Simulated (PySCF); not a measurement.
C₃H₈Si₂. Atoms are numbered in the order given.

```xyz
13

C     -1.5060    -2.3476    -0.5529
C     -0.7896    -1.4865    -0.0754
Si     0.2812    -0.1485     0.5932
C      2.0828    -0.4997     0.1880
Si    -0.4412     1.8626    -0.3778
H     -2.1386    -3.1110    -0.9701
H      0.0812    -0.0899     2.0747
H      2.3957    -1.4600     0.6252
H      2.2296    -0.5508    -0.9012
H      2.7304     0.2943     0.5904
H     -0.2737     1.7928    -1.8631
H     -1.8803     2.1177    -0.0641
H      0.3723     3.0108     0.1351
```
Charge 0, spin multiplicity 1.

The structure is a stationary point at PBE0-D3(BJ)/def2-SVP. The structure was generated by enumeration; whether it is a known compound was not checked.

All values below come from PySCF with ωB97X/def2-TZVP.

ESP charges are fitted to the potential on shells at 1.4 to 2.0 van der Waals radii. Atomic charges (e):

```
atom  Mulliken  ESP fit  Löwdin  meta-Löwdin    IAO
----  --------  -------  ------  -----------  -----
C1       -0.15    -0.32   -0.09        -0.16  -0.19
C2       -0.28    -0.24   -0.21        -0.29  -0.34
Si3       0.31     0.65    0.18         0.59   0.70
C4       -0.48    -0.72   -0.44        -0.58  -0.71
Si5       0.08    -0.05    0.16         0.23   0.32
H6        0.21     0.30    0.13         0.17   0.20
H7       -0.03    -0.14   -0.01        -0.10  -0.13
H8        0.14     0.19    0.13         0.13   0.16
H9        0.14     0.19    0.13         0.13   0.16
H10       0.14     0.17    0.13         0.13   0.16
H11      -0.03    -0.01   -0.03        -0.08  -0.11
H12      -0.02    -0.02   -0.03        -0.08  -0.11
H13      -0.03    -0.03   -0.04        -0.09  -0.12
```

Task: Give the Mayer and Wiberg (Löwdin basis) orders of the bonds. (The exact figures need the calculation; the answer reports its results.)

Result: 
```tsv
bond	Mayer	Wiberg
C1–C2	2.77	3.01
C2–Si3	0.91	1.14
Si3–C4	0.98	1.20
Si3–Si5	0.95	1.07
C1–H6	0.93	0.92
Si3–H7	0.96	0.88
C4–H8	0.95	0.90
C4–H9	0.95	0.90
C4–H10	0.95	0.90
Si5–H11	0.95	0.96
Si5–H12	0.96	0.96
Si5–H13	0.95	0.96
```
